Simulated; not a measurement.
The gradient vanishes at this geometry of SbF2Cl (point group Cs).

```xyz
4

Sb    -0.5416     0.0000    -0.1207
Cl    -0.4247     0.0000     2.3442
F     -0.4025     0.0000    -2.1044
F      1.3689     0.0000    -0.1190
```
Charge 0, spin multiplicity 1.

### Question
Minimum or saddle, according to PBE/def2-TZVP with def2 ECPs, restricted?

### Answer
First-order saddle, 149i cm⁻¹. Harmonic wavenumbers (cm⁻¹): 149i, 120, 243, 298, 518, 614. The lowest imaginary mode moves mainly F3. Stepping along it and relaxing lowers the energy by 129.9 kJ/mol: the bonds are kept, in a shape that is pyramidal, angles summing to 289° (that point against this one: Cl–Sb 2.35 against 2.47 Å; F–Sb 1.92 against 1.91/1.99 Å; sorted bond angles differing by up to 76°), and the point group is then Cs (minimum).
